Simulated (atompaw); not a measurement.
# phosphorus (P) PAW (atompaw): all-electron and pseudo phase curves

- Element: P
- Generator: atompaw 4.2.0.5
- Type: PAW
- Functional: PBE
- Relativity: non-relativistic
- Frozen core: [Ne]
- Valence charge: 5
- Reference configuration: 3s1.5 3p3.5
- Partial waves: 3s (bound): rc 1.50 bohr; 3s channel at -0.35 Ry: rc 1.50 bohr; 3p (bound): rc 1.45 bohr; 3p channel at -0.1 Ry: rc 1.50 bohr; 3d channel at -0.1 Ry: rc 1.50 bohr; 3d channel at 1.55 Ry: rc 1.50 bohr
- Local potential: troulliermartins scheme with l = 3 at 0 Ry, radius 1.25 bohr
- Core correction: smooth core density matched at 0.75 bohr
- Augmentation charge: besselshape compensation charge, radius 1.45 bohr; PAW radius 1.50 bohr; waves and projectors: custom polynom2 7 10 vanderbiltortho

The phase is arctan(r·u′/u) with u = r·R(r), unwrapped; energies in Ry, scanned from -3 to 5 Ry. A pole is an energy at which the radial function vanishes at the test radius. The pseudo phase is shifted by a multiple of π to meet the all-electron one at the reference energy, and phase errors are pseudo minus all-electron; the curves can meet again beyond the range given. Levels narrower than the energy grid can be missing from the lists of poles.

```json
{"channel": "s", "radius (bohr)": "1.51", "reference energy (Ry)": "-1.05", "poles, all-electron": "none", "poles, pseudo": "none", "unbroken range about the reference energy with phases within 0.05 rad": "the whole range", "phase error 1 Ry above the reference energy (rad)": "+0.000"}
{"channel": "p", "radius (bohr)": "1.51", "reference energy (Ry)": "-0.43", "poles, all-electron": "none", "poles, pseudo": "none", "unbroken range about the reference energy with phases within 0.05 rad": "the whole range", "phase error 1 Ry above the reference energy (rad)": "+0.000"}
{"channel": "d", "radius (bohr)": "1.51", "reference energy (Ry)": "-0.10", "poles, all-electron": "none", "poles, pseudo": "none", "unbroken range about the reference energy with phases within 0.05 rad": "the whole range", "phase error 1 Ry above the reference energy (rad)": "-0.000"}
```

Note: ghost state, extra bound levels that the all-electron valence spectrum of the same l lacks: s at -383.1 eV. A true bound ghost makes a file unfit for plane-wave use.

Phases in the s channel:

```csv
E (Ry),all-electron,pseudo
-3.00,0.961,0.961
-2.76,0.914,0.913
-2.52,0.858,0.858
-2.28,0.791,0.791
-2.04,0.711,0.711
-1.80,0.613,0.613
-1.56,0.494,0.494
-1.32,0.351,0.351
-1.08,0.182,0.182
-0.84,-0.007,-0.007
-0.60,-0.206,-0.206
-0.36,-0.400,-0.400
-0.12,-0.576,-0.576
0.12,-0.729,-0.729
0.36,-0.856,-0.856
0.60,-0.961,-0.961
0.84,-1.048,-1.048
1.08,-1.119,-1.119
1.32,-1.179,-1.179
1.56,-1.229,-1.229
1.80,-1.272,-1.272
2.04,-1.309,-1.309
2.28,-1.341,-1.341
2.52,-1.369,-1.369
2.76,-1.394,-1.395
3.00,-1.417,-1.417
3.24,-1.437,-1.437
3.48,-1.455,-1.455
3.72,-1.472,-1.472
3.96,-1.487,-1.487
4.20,-1.501,-1.502
4.44,-1.514,-1.515
4.68,-1.526,-1.527
4.92,-1.538,-1.539
```

Timing: the atompaw run behind this took 0.58 s on one thread (processor not recorded).
